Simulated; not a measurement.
Calculated with an electronic-structure code (gas phase, PBE0-D4/def2-TZVP geometries, no zero-point term in ΔE). CBS: MP2 limit from def2 TZ/QZ plus the TZ coupled-cluster correction, frozen cores. DFT in def2-TZVPP. B3LYP here is the variant with VWN-RPA as its local correlation; programs differ in this. For Ti outer-core shells are correlated without core-valence functions, which leaves a few kJ/mol of doubt a bond. Scalar relativity is left out up to krypton. Each species was taken in one conformer, which may not be the lowest.

Reaction (redistribution): `[OH][Ti]([SH])([Cl])[Cl]` + `COB(C)S` → `C[O][Ti]([SH])([Cl])[Cl]` + `CB(O)S`

```
             level  ΔE (kcal/mol)  difference from CCSD(T)/CBS
            PBE-D4           -4.7                         -0.2
         r2SCAN-D4           -4.5                          0.0
           PBE0-D4           -4.5                          0.0
          B3LYP-D4           -4.6                         -0.1
           ωB97X-V           -3.9                          0.6
           ωB97M-V           -3.5                          1.0
            B2PLYP           -5.5                         -1.0
               PBE           -4.9                         -0.4
            r2SCAN           -4.5                          0.0
              PBE0           -4.7                         -0.2
             B3LYP           -5.1                         -0.6
     HF/def2-TZVPP           -5.0                         -0.5
    MP2/def2-TZVPP           -5.7                         -1.2
SCS-MP2/def2-TZVPP           -5.5                         -1.0
   CCSD/def2-TZVPP           -4.6                         -0.1
CCSD(T)/def2-TZVPP           -5.0                         -0.5
     HF/def2-QZVPP           -4.8                         -0.3
    MP2/def2-QZVPP           -5.3                         -0.8
SCS-MP2/def2-QZVPP           -5.1                         -0.6
      HF/CBS(def2)           -4.8                         -0.3
     MP2/CBS(def2)           -5.2                         -0.7
    CCSD/CBS(def2)           -4.1                          0.4
       CCSD(T)/CBS           -4.5                            0
```

Largest T1 diagnostic among the species: 0.026, so the coupled-cluster value is less sure than usual.

CCSD(T)/CBS has its own doubt, a few kJ/mol and more with outer-core shells, so smaller differences from it don't rank the levels.

Wall times of runs on species here (7 to 12 atoms): PBE-D4/def2-TZVPP single point (4 runs), 1.7 to 3.6 s each on 2 to 4 threads, plus one NVIDIA H100 GPU for one of the runs; B3LYP-D4/def2-TZVPP single point (4 runs), 2.9 to 7.5 s each on 2 to 4 threads, plus one NVIDIA H100 GPU for one of the runs; MP2/def2-QZVPP single point (4 runs), 8.5 to 19 s each on 2 to 4 threads, plus one NVIDIA H100 GPU for one of the runs; PBE0-D4/def2-TZVP vibrational analysis (3 runs), 87 s to 2.1 min each on 2 to 4 threads. They ran on various AMD EPYC and Arm Neoverse processors (where recorded). Some hosts and some GPUs were shared with other jobs. The program was a development build.
